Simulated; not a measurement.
Geometry optimisation, DFT PBE-D3(BJ), scalar-relativistic, plane waves, PAW.

input.yaml

```yaml
crystal:
  lattice:
    - [7.53, 0.0, 0.0]
    - [-3.765, 6.521171, 0.0]
    - [0.0, 0.0, 13.0]
  atoms:
    - { symbol: B, position: [0.0, 0.0, 0.0769231] }
    - { symbol: "N", position: [0.2222222, 0.1111111, 0.0769231] }
    - { symbol: B, position: [0.0, 0.3333333, 0.0769231] }
    - { symbol: "N", position: [0.2222222, 0.4444444, 0.0769231] }
    - { symbol: B, position: [0.0, 0.6666667, 0.0769231] }
    - { symbol: "N", position: [0.2222222, 0.7777778, 0.0769231] }
    - { symbol: B, position: [0.3333333, 0.0, 0.0769231] }
    - { symbol: "N", position: [0.5555556, 0.1111111, 0.0769231] }
    - { symbol: B, position: [0.3333333, 0.3333333, 0.0769231] }
    - { symbol: "N", position: [0.5555556, 0.4444444, 0.0769231] }
    - { symbol: B, position: [0.3333333, 0.6666667, 0.0769231] }
    - { symbol: "N", position: [0.5555556, 0.7777778, 0.0769231] }
    - { symbol: B, position: [0.6666667, 0.0, 0.0769231] }
    - { symbol: "N", position: [0.8888889, 0.1111111, 0.0769231] }
    - { symbol: B, position: [0.6666667, 0.3333333, 0.0769231] }
    - { symbol: "N", position: [0.8888889, 0.4444444, 0.0769231] }
    - { symbol: B, position: [0.6666667, 0.6666667, 0.0769231] }
    - { symbol: "N", position: [0.8888889, 0.7777778, 0.0769231] }
    - { symbol: O, position: [0.2214155, 0.4502623, 0.1846154] }
    - { symbol: H, position: [0.3198569, 0.5903333, 0.2] }
    - { symbol: H, position: [0.0909966, 0.4376359, 0.2] }
basis:
  ecutwfc: 420.0
kpoints:
  mp_grid: { grid: [2, 2, 1] }
hamiltonian:
  xc: pbe
  dispersion: d3bj
scf:
  occupations: { method: gaussian, width: 0.02 }
  lower_state_search: "off"
relax:
  f_tol: 0.03
  max_steps: 60
  adjacent_minimum: "off"
```

Run as:

```bash
$ dft run input.yaml --threads 1 --pin off --max-ram 3072MiB --backend cpu --events-out ev --progress --plain --runs-dir out
```

**Question.** Where does it end, and by what steps?

**Answer.** The forces met the threshold. The force dipped under the threshold on the way, but the program's further checks kept it going. Limits of this set-up: slab without dipole correction. After 39 steps the energy has fallen by 10.453 eV; H20 moved furthest, 1.90 Å. The start is strongly strained (largest force component 15 eV/Å), so its close contacts needn't be bonds. Parted: N4–O19 (1.40 → 3.21 Å).

| step | energy less start (eV) | largest force component (eV/Å) | accepted |
| --- | --- | --- | --- |
| 0 | 0.0000 | 15.073 | yes |
| 2 | -7.4752 | 7.532 | yes |
| 4 | -9.7320 | 1.479 | yes |
| 6 | -10.2635 | 0.675 | yes |
| 8 | -10.3965 | 0.171 | yes |
| 10 | -10.4155 | 0.132 | yes |
| 12 | -10.4244 | 0.050 | yes |
| 14 | -10.4247 | 0.702 | yes |
| 16 | -10.4415 | 0.099 | yes |
| 18 | -10.4447 | 0.028 | yes |
| 20 | -10.4459 | 0.046 | yes |
| 22 | -10.4472 | 0.095 | yes |
| 24 | -10.4490 | 0.144 | yes |
| 26 | -10.4504 | 0.151 | yes |
| 28 | -10.4514 | 0.094 | yes |
| 30 | -10.4519 | 0.102 | yes |
| 32 | -10.4520 | 0.062 | no |
| 34 | -10.4522 | 0.053 | yes |
| 36 | -10.4524 | 0.066 | yes |
| 38 | -10.4525 | 0.006 | yes |
| 39 | -10.4525 | 0.006 | yes |

```xyz
21
Lattice="7.5300 0.0000 0.0000 -3.7650 6.5212 0.0000 0.0000 0.0000 13.0000" Properties=species:S:1:pos:R:3
B -0.068 0.036 0.780
N 1.187 0.760 0.773
B -1.327 2.207 0.787
N -0.068 2.934 0.814
B -2.578 4.383 0.781
N -1.323 5.108 0.779
B 2.442 0.037 0.777
N 3.697 0.761 0.777
B 1.191 2.207 0.785
N 2.442 2.934 0.778
B -0.068 4.388 0.786
N 1.187 5.108 0.784
B 4.952 0.037 0.780
N 6.207 0.761 0.778
B 3.697 2.209 0.778
N 4.952 2.934 0.778
B 2.443 4.383 0.781
N 3.697 5.108 0.780
O 0.026 2.656 4.011
H 0.389 3.443 4.445
H 0.002 2.892 3.068
```

Time of the run: 3.2 min on 1 thread of Intel(R) Xeon(R) Platinum 8488C (Sapphire Rapids), with other jobs on the host, peak memory 0.79 GiB.
